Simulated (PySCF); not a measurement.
Two species compared at the same levels of theory.

First species: C5H11PSi.
SMILES with atom numbers: `[CH3:1][P:2]1[CH2:3][CH:4]=[C:5]([SiH3:6])[CH2:7]1` (hydrogens: H8, H9, H10 on C1; H11, H12 on C3; H13 on C4; H14, H15, H16 on Si6; H17, H18 on C7)

Second species: C4H8O.
SMILES: `C/C=C/OC`

Levels: CAM-B3LYP/def2-SVPD for HOMO energy, LUMO energy, HOMO–LUMO gap and static isotropic polarisability; TDDFT CAM-B3LYP/def2-SVPD for lowest singlet excitation; TDA CAM-B3LYP/def2-SVPD for lowest triplet excitation (Tamm–Dancoff). Geometries: GFN2-xTB. Each structure is a single optimised conformer of the isolated species, non-relativistic unless stated; the electronic structure was computed with PySCF and density fitting.

The conformers computed, where there is a choice (atom-mapped SMILES and torsion angles):
- `[CH3:1]/[CH:2]=[CH:3]/[O:4][CH3:5]`: C2–C3–O4–C5 0°

The conformers of `CP1CC=C([SiH3])C1` aren't listed.

Which has the higher S1 energy?

The second: 6.32 eV against 5.78 eV, a difference of 0.54 eV.

Which has the higher static isotropic polarisability?

The first: 108.1 au against 55.5 au, a difference of 52.6 au.

Which of the two has the higher HOMO energy, and by how much?

The second: -7.74 eV against -7.92 eV, a difference of 0.18 eV.

Which of the two has the higher LUMO energy, and by how much?

The second: 1.45 eV against 0.97 eV, a difference of 0.48 eV.

Which of the two has the higher HOMO–LUMO gap, and by how much?

The second: 9.19 eV against 8.89 eV, a difference of 0.30 eV.

Which of the two has the higher T1 energy, and by how much?

The second: 4.42 eV against 4.19 eV, a difference of 0.23 eV.

On the first: No computed singlet falls in the visible range (750 to 380 nm, 1.65 to 3.26 eV); S1 lies 2.52 eV above its blue end. The principal polarisabilities are 93.0, 104.5 and 127.0 au; their mean is the isotropic value.

On the second: The principal polarisabilities are 43.1, 52.3 and 71.0 au; their mean is the isotropic value. The vertical singlet–triplet gap S1 − T1 is 1.90 eV (TDDFT singlet less Tamm–Dancoff triplet).

Of two timed runs behind this (TDDFT CAM-B3LYP/def2-SVPD; inputs of 13 to 18 atoms), the shorter needed 18 s of wall time and the longer 60 s, on one thread (processor not recorded).
